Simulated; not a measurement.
manganese atom (Mn), sextet.

Here is a job for the program.
Input:
```yaml
crystal:
  periodic: [false, false, false]
  atoms:
    - {symbol: Mn, position_ang: [0.00000000, 0.00000000, 0.00000000]}
basis:
  gaussian:
    orbitals: def2-SV_P_.json
hamiltonian:
  xc: pbe
magnetization: {spin_polarized: true, initial_magnetization: 5}
```
The basis file holds def2-SV(P) in the JSON format of the Basis Set Exchange.

Problem. What does this run give for the number of basis functions, total energy, <S^2>?

Solution. 
The number of basis functions is 24 and the total energy comes out as -1150.5604 Eh. The <S^2> is 8.761.
